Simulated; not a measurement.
The numbers below are computed, except where a source is named.
Tc III, 41 electrons, occupied as [Kr] 4d5. Code: a radial shooting solver on a logarithmic mesh with Libxc functionals. Model: Dirac Kohn-Sham, XLYP, spin-unpolarised, spherical densities, point nucleus; open shells are shared between the two j in proportion to 2j + 1.

Normalised radial functions P(r) = r R(r) (large component), r in bohr:

| r | 3d3/2 | 4s1/2 |
|---|---|---|
| 0.003232 | 0.0001 | 0.1015 |
| 0.00431 | 0.0002 | 0.1269 |
| 0.005749 | 0.0004 | 0.1557 |
| 0.007668 | 0.0010 | 0.1864 |
| 0.01031 | 0.0021 | 0.2160 |
| 0.01375 | 0.0047 | 0.2362 |
| 0.01834 | 0.0101 | 0.2376 |
| 0.02446 | 0.0214 | 0.2067 |
| 0.03289 | 0.0455 | 0.1263 |
| 0.04386 | 0.0918 | -0.0062 |
| 0.0585 | 0.1778 | -0.1781 |
| 0.07802 | 0.3261 | -0.3387 |
| 0.1041 | 0.5581 | -0.3978 |
| 0.1399 | 0.8849 | -0.2544 |
| 0.1866 | 1.2407 | 0.0940 |
| 0.2489 | 1.5234 | 0.4833 |
| 0.332 | 1.5942 | 0.6087 |
| 0.4463 | 1.3685 | 0.2391 |
| 0.5953 | 0.9360 | -0.4580 |
| 0.794 | 0.4850 | -1.0251 |
| 1.059 | 0.1784 | -1.0951 |
| 1.412 | 0.0425 | -0.7383 |
| 1.899 | 0.0055 | -0.3156 |
| 2.533 | 0.0004 | -0.0858 |
| 3.378 | 0.0000 | -0.0131 |
| 4.505 | 0.0000 | -0.0010 |
| 6.057 | 0.0000 | 0.0000 |
| 8.079 | 0.0000 | 0.0000 |
| 10.78 | 0.0000 | 0.0000 |

3d3/2: eigenvalue -268.23 eV, 0 radial nodes, <r> = 0.397 bohr, 90 % of the charge inside 0.634 bohr. 4s1/2: eigenvalue -89.543 eV, 3 radial nodes at r = 0.0434, 0.175, 0.496 bohr, <r> = 1.06 bohr, 90 % of the charge inside 1.54 bohr.

Time and hardware: the calculation behind this took 0.14 s of wall time on one thread (processor not recorded).
